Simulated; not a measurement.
Calculated with an electronic-structure code (gas phase, PBE0-D4/def2-TZVP geometries, no zero-point term in ΔE). CBS: MP2 limit from def2 TZ/QZ plus the TZ coupled-cluster correction, frozen cores. This one scheme is used for every species. Each species was taken in one conformer, which may not be the lowest.

Reaction (cleavage of the Si–B bond): `CB[SiH2]Cl` + `C=C[SiH](N)Cl` → `C=C[SiH](Cl)N[SiH2]Cl` + `BC`

```tsv
species	HF/def2-TZVPP energy (Eh)
`CB[SiH2]Cl`	-814.55797
`C=C[SiH](N)Cl`	-882.26758
`C=C[SiH](Cl)N[SiH2]Cl`	-1631.39288
`BC`	-65.46777
```

(1) Work out ΔE.

Largest T1 diagnostic among the species: 0.010.

Answers

(1) ΔE = (-1631.39288) + (-65.46777) − (-814.55797) − (-882.26758) = -0.03510 Eh = -22.0 kcal/mol. CCSD(T)/CBS gives -20.2 kcal/mol.

From PBE to PBE0 (25 % exact exchange), in def2-TZVPP and without D4, ΔE moves by −1.7 kcal/mol. The D4 term adds −2.2 kcal/mol with B3LYP and −1.4 kcal/mol with PBE0; it sums over pairs of atoms, weighted by their polarisabilities, and B3LYP, whose exchange is more repulsive, gets the larger term.

B3LYP here is the variant with VWN-RPA as its local correlation; programs differ in this.

Wall times of runs on species here: PBE0-D4/def2-TZVP vibrational analysis (3 runs), 38 s to 3 min each. They ran on 2 to 4 threads of Arm Neoverse V1 (where recorded). Some shared hosts; development build.
